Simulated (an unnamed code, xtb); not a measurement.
## Two isomers of C5H7O2P

Structure I: `OCPc1ccco1`, a singlet. Structure II: `C=C[P@](=O)(O)C#CC`, a singlet. Both are isolated molecules in the gas phase, relaxed with B3LYP/def2-SVP, each in the lowest conformer that the search found.

I (Å):

```xyz
15

C    -0.4410    2.4043   -0.1409
C     1.8233    0.8620    0.6055
C     2.8730    0.0794    0.1965
C     2.6950   -1.2126    0.7911
C     1.5439   -1.1347    1.5196
O    -1.2303    1.8972    0.8979
O     1.0046    0.1073    1.4210
P     1.4065    2.5941    0.2062
H    -0.8286    1.0708    1.2039
H    -0.8116    3.4153   -0.3802
H    -0.5131    1.8102   -1.0767
H     1.2460    3.0637    1.5470
H     3.6824    0.3987   -0.4570
H     3.3394   -2.0834    0.6901
H     1.0013   -1.8466    2.1371
```

II (Å):

```
atom    x (Å)    y (Å)    z (Å)
   C  -2.2597   2.1249  -0.6970
   C  -1.7242   0.9990  -1.1779
   C   0.8115  -0.2483  -0.8028
   C   1.4153  -1.0621  -0.1282
   C   2.1362  -2.0330   0.6816
   O   0.6725   2.3247  -1.7211
   O  -0.1804   0.3190  -3.2218
   P  -0.0157   1.0025  -1.7450
   H  -3.2956   2.1649  -0.3461
   H  -1.6669   3.0439  -0.6466
   H  -2.2889   0.0627  -1.2436
   H   0.6245   0.4469  -3.7476
   H   1.6399  -2.1772   1.6553
   H   3.1676  -1.6954   0.8752
   H   2.1863  -3.0123   0.1782
```

**Question.** Estimate which is lower in electronic energy at CCSD(T)/def2-SVP + ΔMP2/def2-TZVPP, and by roughly how much.

**Answer.** Not settled: CCSD(T)/def2-SVP + ΔMP2/def2-TZVPP gives E(II) − E(I) = −22.6 kcal/mol, but this leans on the basis-set step: CCSD(T) alone gives −0.4 kcal/mol.

The same difference at several levels:

```tsv
level	geometry	E(II) − E(I) (kcal/mol)	departure from the last row (kcal/mol)	job, with rough time for the two
GFN2-xTB	GFN2-xTB	−8.9	+13.8	optimisation
HF/STO-3G	GFN2-xTB	+127.0	+149.6	single point, 1.4 s
r2SCAN-D4/def2-SVP	GFN2-xTB	+1.6	+24.2	single point, 6.9 s
B3LYP/def2-SVP	B3LYP/def2-SVP	+1.6	+24.2	optimisation, 3.2 min
HF/def2-SVP	B3LYP/def2-SVP	−9.6	+13.0	part of the CCSD(T) run
MP2/def2-SVP	B3LYP/def2-SVP	−3.6	+19.0	part of the CCSD(T) run
CCSD(T)/def2-SVP	B3LYP/def2-SVP	−0.4	+22.2	single point
CCSD(T)/def2-SVP + ΔMP2/def2-TZVPP	B3LYP/def2-SVP	−22.6		single point, 3 min
```

As drawn, II has 1 C=C, 1 O=P, 1 O–P, 1 C≡C, 1 C–C, 1 C–H in place of 1 C–O, 3 C∷C, 2 C∷O, 1 P–H (∷ is an aromatic bond). Structure I has a 5-membered ring (with an aromatic ring), II no ring.

HF/STO-3G, r2SCAN-D4/def2-SVP, B3LYP/def2-SVP put the two in the other order. CCSD(T)/def2-SVP finds them nearly level. The largest departure from CCSD(T)/def2-SVP + ΔMP2/def2-TZVPP is that of HF/STO-3G, 149.6 kcal/mol. The last row adds to CCSD(T) the change of the MP2 difference between the two basis sets, here −22.2 kcal/mol, a large step that makes the value less sure.

With thermal terms from frequencies at re-optimised GFN2-xTB minima (ideal gas, soft modes damped towards free rotors, one conformer each, 298.15 K, 1 atm): the zero-point term adds −1.9 kcal/mol; ΔH is −22.8 and ΔG −26.7 kcal/mol.

The correlated steps freeze 12 core orbitals. Mirror images aren't counted in ΔG. Codes used: unnamed code, xtb 6.7.1; the last row on 2 threads of Intel(R) Xeon(R) Processor @ 2.70GHz on a shared host.
